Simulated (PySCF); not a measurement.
**No⁺: ionisation energy**

No⁺ [Rn] 5f14 7s1 (2S) → No²⁺ [Rn] 5f14 (1S), as a difference of total energies. Computed with PySCF 2.14 in cc-pVTZ-X2C, with scalar relativity by spin-free X2C-1e. The calculations carry no spin-orbit coupling.

```tsv
method	ionisation energy (eV)	difference from reference (eV)
UHF	11.765	-1.165
TPSS	12.652	-0.278
M06-L	11.916	-1.014
```

Reference: 12.93 ± 0.04 eV (theoretical estimate listed by NIST; NIST Atomic Spectra Database, ionization energies).
